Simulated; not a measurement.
`N[SiH2]C(F)[TeH]` + H₂O → `O[SiH2]C(F)[TeH]` + NH₃  (formal hydrolysis of the Si–N bond)

Calculated with an electronic-structure code (gas phase, PBE0-D4/def2-TZVP geometries, no zero-point term in ΔE). CCSD(T)/CBS is the MP2 limit (def2-TZVPP, def2-QZVPP) plus CCSD(T) − MP2 in def2-TZVPP, frozen cores. This one scheme is used for every species. Functionals use def2-TZVPP. B3LYP here is the variant with VWN-RPA as its local correlation; programs differ in this. def2 core potentials past Kr. For Te outer-core shells are correlated without core-valence functions, which leaves a few kJ/mol of doubt a bond. One conformer a species, not always the lowest.

| level | ΔE (kJ/mol) | difference from CCSD(T)/CBS |
| --- | --- | --- |
| PBE-D4 | -36.1 | -0.1 |
| r2SCAN-D4 | -40.4 | -4.4 |
| PBE0-D4 | -35.4 | 0.6 |
| B3LYP-D4 | -38.9 | -2.9 |
| ωB97X-V | -38.8 | -2.8 |
| B2PLYP | -41.2 | -5.2 |
| r2SCAN | -41.1 | -5.1 |
| PBE0 | -37.5 | -1.5 |
| B3LYP | -42.6 | -6.6 |
| HF/def2-TZVPP | -45.1 | -9.1 |
| MP2/def2-TZVPP | -37.1 | -1.1 |
| SCS-MP2/def2-TZVPP | -39.7 | -3.7 |
| CCSD(T)/def2-TZVPP | -38.5 | -2.5 |
| MP2/def2-QZVPP | -35.6 | 0.4 |
| MP2/CBS(def2) | -34.6 | 1.4 |
| CCSD/CBS(def2) | -36.6 | -0.6 |
| CCSD(T)/CBS | -36.0 | 0 |

Largest T1 diagnostic among the species: 0.012.

The D4 term adds +3.6 kJ/mol with B3LYP and +2.1 kJ/mol with PBE0; it sums over pairs of atoms, weighted by their polarisabilities, and B3LYP, whose exchange is more repulsive, gets the larger term. In def2-TZVPP, CCSD(T) changes the Hartree–Fock value by +6.6 kJ/mol (the triples alone add +0.6 kJ/mol) and MP2 changes it by +8.0 kJ/mol.

CCSD(T)/CBS has its own doubt, a few kJ/mol and more with outer-core shells, so smaller differences from it don't rank the levels.

Wall-clock times of runs on species here (3 to 11 atoms): PBE0-D4/def2-TZVPP single point (4 runs), 0.2 to 7 s each on 2 to 4 threads; r2SCAN-D4/def2-TZVPP single point (4 runs), 0.45 to 9.5 s each on 2 to 4 threads; CCSD(T)/def2-QZVPP single point (2 runs), 1.4 to 10 s each on 2 threads; CCSD(T)/def2-TZVPP single point (4 runs), 0.3 s to 2.5 min each on 2 to 4 threads, plus one NVIDIA H100 GPU for one of the runs. They ran on AMD EPYC 7R13 or AMD EPYC 9R45 (where recorded). Some hosts and some GPUs were shared, so the times are rough. The program was a development build.
